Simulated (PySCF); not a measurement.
Intended: AlI3 (SMILES [I][Al]([I])[I]), singlet, at a GFN2-xTB geometry (such geometries of metal compounds can be far from the true shape) (all electrons, no relativity), PBE/STO-3G run with PySCF.

Here is a job for PySCF.
```python
from pyscf import gto, scf, dft

mol = gto.Mole()
mol.atom = '''
Al   -0.00000000   -0.00000000   -0.00000000
Al   -0.00000000   -0.00000000   -0.00000000
I    -2.05711704   -1.44131268   -0.05276184
I     0.00659413    2.22306763   -1.17039456
I     2.05052292   -0.78175495    1.22315640
'''
mol.basis = 'sto-3g'
mol.verbose = 4
mol.build()

mf = dft.RKS(mol)
mf.xc = 'pbe'
mf.kernel()
```

What the program printed (banner, timings and long lists left out):

```
Traceback (most recent call last):
  File "input.py", line 13, in <module>
  File "site-packages/pyscf/gto/mole.py", line 2604, in build
  File "site-packages/pyscf/gto/mole.py", line 2392, in nelec
RuntimeError: Electron number 185 and spin 0 are not consistent
Note mol.spin = 2S = Nalpha - Nbeta, not 2S+1
```

Task: Diagnose this run.

Result: The line of atom 1 was pasted twice. The program stops before any SCF cycle: `RuntimeError: Electron number 185 and spin 0 are not consistent`. Mend: delete the second copy.
```diff
 mol.atom = '''
-Al   -0.00000000   -0.00000000   -0.00000000
```
The mended run converges to -20796.17681 Eh.
